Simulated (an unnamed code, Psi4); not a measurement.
Redistribution: CH6F2Si2 + CH9NSi2 → Si2H4F2 + C2H11NSi2

Gas-phase species: CH6F2Si2 `C[SiH](F)[SiH2]F`, singlet; CH9NSi2 `CN([SiH3])[SiH3]`, singlet; Si2H4F2 `F[SiH2][SiH2]F`, singlet; C2H11NSi2 `C[SiH2]N(C)[SiH3]`, singlet. The partners trade CH3 for H; both sit on Si, so the bond types are kept.

Shapes, held fixed at every level: PBE0-D4/def2-TZVP. Flexible molecules stand in one conformer, not always the lowest. Programs: the unnamed code. Electronic energies: no zero-point or thermal term.

```tsv
level	kind	ΔE (kJ/mol)	less CCSD(T)/CBS estimate
HF/def2-TZVPP	Hartree–Fock	+6.1	+1.0
PBE0-D4/def2-TZVPP	global hybrid	+6.4	+1.3
B2PLYP/def2-TZVPP	double hybrid	+6.3	+1.2
MP2/def2-TZVPP	perturbation theory	+5.1	0.0
CCSD(T)/def2-TZVPP	coupled cluster or CI	+5.2	+0.1
CCSD/def2-TZVPP	coupled cluster or CI	+5.3	+0.2
CCSD(T)/CBS estimate	coupled cluster or CI	+5.1	0.0
```

The highest level, CCSD(T)/CBS estimate, gives ΔE = +5.1 kJ/mol; the levels span +5.1 to +6.4. The column of differences is taken from that level and isn't an error. No measured value is set beside it here. The CBS estimate extrapolates MP2 from def2-TZVPP and def2-QZVPP and adds CCSD(T) − MP2 in the triple-zeta set, cores frozen.
